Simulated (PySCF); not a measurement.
Compound: C₄H₂F₄.
Atom-mapped SMILES: `[F:1][C@H:2]1[CH:3]=[C:4]1[C:5]([F:6])([F:7])[F:8]` (hydrogens: H9 on C2; H10 on C3)

Computed by this run: PySCF 2.14.0, PBE0-D3(BJ)/def2-SVP geometry optimisation, gas phase; density fitting, grid level 1; the optimiser is geomeTRIC in internal coordinates, started from a GFN2-xTB structure with every atom displaced at random (about 0.01 Å).

Step 0: E = -15019.0442 eV
```
atom  x, y, z in Å  |  force x, y, z in eV/Å
F1     -1.9828   -0.8495    0.9567    0.093   0.209  -0.273
C2     -1.3694   -0.4036   -0.1850    1.742   1.416   1.668
C3     -0.9492    1.0206   -0.2711    2.297  -3.417   0.687
C4      0.0500    0.1345   -0.0596   -4.609   1.103  -0.848
C5      1.4390   -0.1733    0.1620    2.582   0.023   0.629
F6      2.1991    0.9419    0.1164   -0.403  -0.290  -0.032
F7      1.6665   -0.7364    1.3659   -0.483   0.211  -0.528
F8      1.9396   -1.0103   -0.7572   -0.433   0.109   0.080
H9     -1.7110   -0.9785   -1.0066   -0.380  -0.719  -1.236
H10    -1.2304    2.0338   -0.3419   -0.406   1.355  -0.147
```

Step 1: E = -15019.1995 eV
```
atom  x, y, z in Å  |  force x, y, z in eV/Å
F1     -2.0822   -0.7978    0.9329   -0.108   0.003   0.232
C2     -1.3992   -0.4028   -0.1712    0.272  -0.240  -0.329
C3     -0.8445    0.9686   -0.2365   -0.882  -0.144   0.029
C4      0.0057   -0.0004   -0.0401    0.615   0.570  -0.018
C5      1.4783   -0.1780    0.1692   -0.827  -0.080  -0.126
F6      2.0681    1.0105    0.0787    0.229  -0.059   0.051
F7      1.7298   -0.6930    1.3652    0.208  -0.068   0.078
F8      1.9934   -0.9768   -0.7603    0.185  -0.083   0.020
H9     -1.7696   -0.9713   -1.0437    0.038   0.231   0.105
H10    -1.1286    2.0203   -0.3145    0.270  -0.129  -0.042
```

Step 2: E = -15019.2374 eV
```
atom  x, y, z in Å  |  force x, y, z in eV/Å
F1     -2.0647   -0.7923    0.9442   -0.057  -0.088   0.032
C2     -1.3916   -0.4076   -0.1754    0.193  -0.088   0.012
C3     -0.8775    0.9709   -0.2419   -0.288  -0.246   0.037
C4      0.0063    0.0267   -0.0471    0.307   0.566  -0.066
C5      1.4710   -0.1732    0.1673   -0.063  -0.185   0.022
F6      2.1129    0.9902    0.0922   -0.052   0.080  -0.032
F7      1.7278   -0.7033    1.3583   -0.097  -0.045   0.143
F8      1.9927   -0.9825   -0.7521   -0.068  -0.075  -0.136
H9     -1.7631   -0.9669   -1.0463   -0.022   0.041   0.040
H10    -1.1624    2.0172   -0.3196    0.147   0.041  -0.051
```

Question: Estimate the geometry and energy of step 3. (The exact step hangs on the optimiser's Hessian estimate; all steps are aligned on step 2, rigid shifts and turns removed.)

Answer: E = -15019.2642 eV, largest force 0.341 eV/Å
```
atom  x, y, z in Å  |  force x, y, z in eV/Å
F1     -2.0291   -0.8381    0.9495    0.099   0.110  -0.075
C2     -1.3674   -0.4063   -0.1663    0.043  -0.175   0.085
C3     -0.9062    0.9844   -0.2476    0.057  -0.097   0.185
C4      0.0154    0.0780   -0.0489   -0.167   0.260  -0.039
C5      1.4615   -0.1666    0.1668    0.265  -0.203   0.073
F6      2.1538    0.9697    0.0936   -0.075  -0.025  -0.025
F7      1.6907   -0.7103    1.3628   -0.100   0.055  -0.061
F8      1.9491   -1.0016   -0.7541   -0.083   0.052   0.009
H9     -1.7316   -0.9579   -1.0383   -0.036  -0.123  -0.101
H10    -1.1850    2.0279   -0.3379   -0.002   0.147  -0.052
```

The energy changes by -0.0268 eV. The first-order estimate −F·Δx gives -0.0463 eV and the mean of the old and new forces, exact on a quadratic surface, -0.0263 eV. The step makes an angle of 65° with the force vector and moves no atom by more than 0.058 Å.

What follows is the cost of the whole optimisation. On one thread, Arm Neoverse V2 (aarch64), shared host with 96 logical CPUs at a one-minute load of 12, this took 56 s and 0.51 GiB of memory at its peak.
